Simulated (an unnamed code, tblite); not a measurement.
Series (Me2GaX)2: gap (eV) at several levels, gas phase, relaxed structures; the unnamed code, xTB through tblite. Core potentials for Sb, Te in the def2 sets, no spin–orbit coupling. The structures are stationary points that may keep the symmetry of their start.

| species | state | geometry | GFN1-xTB | GFN2-xTB | PBE-D4/def2-SVP | PBE-D4/def2-TZVP | PBE0-D4/def2-SVP | PBE0-D4/def2-TZVP |
| --- | --- | --- | --- | --- | --- | --- | --- | --- |
| (Me2Ga-mu-Br)2 (C4H12Br2Ga2) | singlet | r2SCAN-D4/def2-SVP | 5.20 | 5.17 | 5.65 | 5.51 | 7.69 | 7.61 |
| (Me2Ga-mu-CCH)2 (C8H14Ga2) | singlet | PBE-D4/def2-SVP | 4.06 | 3.86 | 4.18 | 4.15 | 6.23 | 6.17 |
| (Me2Ga-mu-NCS)2 (C6H12Ga2N2S2) | singlet | r2SCAN-D4/def2-SVP | 3.73 | 3.32 | 3.83 | 3.77 | 5.79 | 5.72 |
| (Me2Ga-mu-SbH2)2 (C4H16Ga2Sb2) | singlet | r2SCAN-D4/def2-SVP | 3.53 | 2.58 | 3.53 | 3.47 | 4.97 | 4.90 |
| (Me2Ga-mu-SMe)2 (C6H18Ga2S2) | singlet | PBE-D4/def2-SVP | 5.18 | 4.63 | 5.20 | 4.95 | 7.24 | 6.94 |
| (Me2Ga-mu-TeMe)2 (C6H18Ga2Te2) | singlet | PBE0-D4/def2-SVP | 3.80 | 3.97 | 4.03 | 3.85 | 5.84 | 5.62 |

Over the 6 species that have every level, the mean is 4.25 at GFN1-xTB, 3.92 at GFN2-xTB, 4.40 at PBE-D4/def2-SVP, 4.28 at PBE-D4/def2-TZVP, 6.30 at PBE0-D4/def2-SVP, 6.16 at PBE0-D4/def2-TZVP. Orbital gaps grow with the share of exact exchange and aren't one observable across functionals.

Run times on Arm Neoverse V1 or Arm Neoverse V2: PBE0-D4/def2-SVP relaxation in the unnamed code (28 atoms), 2.5 min on 4 threads. The hosts were shared with other jobs. The unnamed code was a development build.
